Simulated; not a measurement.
Consider the redistribution: `C[B]([GaH2])BF` + `C=C([SiH3])[SeH]` → `C=C([SeH])BF` + `C[B]([SiH3])[GaH2]`.

Computed with an electronic-structure code on PBE0-D4/def2-TZVP structures; ΔE is electronic, products minus reactants. CBS: MP2 limit from def2 TZ/QZ plus the TZ coupled-cluster correction, frozen cores. DFT in def2-TZVPP. B3LYP here is the variant with VWN-RPA as its local correlation; programs differ in this. For Ga, Se outer-core shells are correlated without core-valence functions, which leaves a few kJ/mol of doubt a bond. Scalar relativity is left out up to krypton. One conformer a species, not always the lowest.

`C[B]([GaH2])BF`:

Cartesian coordinates in Å:
```
C -1.585 0.028 -0.021
B -0.028 0.035 0.148
Ga 1.186 -0.762 -1.358
B 0.773 0.655 1.470
F 1.199 1.917 1.541
H -2.146 -0.003 0.916
H -1.781 1.027 -0.449
H -2.010 -0.693 -0.722
H 1.608 0.094 -2.612
H 1.712 -2.248 -1.320
H 1.072 -0.050 2.407
```

`C=C([SiH3])[SeH]`:

```xyz
10

C    -0.343   -1.651    0.092
C    -0.329   -0.336    0.301
Si    0.678    0.837   -0.738
Se   -1.458    0.424    1.639
H     0.253   -2.087   -0.704
H    -0.936   -2.340    0.686
H     1.525    1.679    0.149
H    -0.216    1.736   -1.512
H     1.538    0.052   -1.662
H    -0.713    1.686    1.749
```

`C=C([SeH])BF`:

Cartesian coordinates in Å:
```
C 0.422 -1.109 -0.879
C 0.300 -0.047 -0.073
Se 1.826 0.948 0.475
B -1.119 0.341 0.395
F -1.317 1.378 1.193
H 1.371 -1.468 -1.266
H -0.466 -1.658 -1.176
H 1.060 1.902 1.284
H -2.077 -0.289 0.048
```

`C[B]([SiH3])[GaH2]`:

Z-matrix (Å, degrees):
```
C
B 1 1.561
H 1 1.093 2 115.3
H 1 1.092 2 116.5 3 130.6
H 1 1.105 2 102.8 3 -114.3
Si 2 2.024 1 118.6 3 30.7
Ga 2 2.074 1 124.7 3 -154.8
H 6 1.492 2 113.6 1 -36.0
H 6 1.491 2 113.7 1 -160.0
H 6 1.495 2 106.6 1 82.6
H 7 1.577 2 123.4 1 -89.7
H 7 1.578 2 121.1 1 93.8
```

Is it downhill or uphill in electronic energy at CCSD(T)/CBS, and by how much? (Estimate.)

The program gave: Downhill: ΔE = -32.4 kJ/mol.

What do these levels give: PBE-D4, PBE0-D4, B3LYP-D4, ωB97X-V, ωB97M-V, B2PLYP, r2SCAN, PBE0, SCS-MP2/def2-TZVPP, HF/def2-QZVPP, MP2/def2-QZVPP, SCS-MP2/def2-QZVPP? (Best estimate.)

The calculation gave: PBE-D4 -34.8, PBE0-D4 -34.7, B3LYP-D4 -30.9, ωB97X-V -31.1, ωB97M-V -31.0, B2PLYP -30.8, r2SCAN -35.2, PBE0 -34.6, SCS-MP2/def2-TZVPP -28.7, HF/def2-QZVPP -28.9, MP2/def2-QZVPP -29.6, SCS-MP2/def2-QZVPP -28.0 kJ/mol.

Largest T1 diagnostic among the species: 0.014.

Wall-clock times of runs on species here (9 to 12 atoms): PBE-D4/def2-TZVPP single point (4 runs), 2.5 to 3.5 s each; B3LYP-D4/def2-TZVPP single point (4 runs), 4.7 to 7 s each; B97M-V/def2-TZVPP single point (3 runs), 9 to 14 s each; wB97M-V/def2-TZVPP single point (4 runs), 12 to 17 s each; PBE0-D4/def2-TZVP relaxation (4 runs), 28 s to 1.9 min each; CCSD(T)/def2-TZVPP single point (4 runs), 2.8 to 4 min each. They ran on 4 threads of Arm Neoverse V1 or Arm Neoverse V2. The hosts were shared, so the times are rough. The program was a development build.
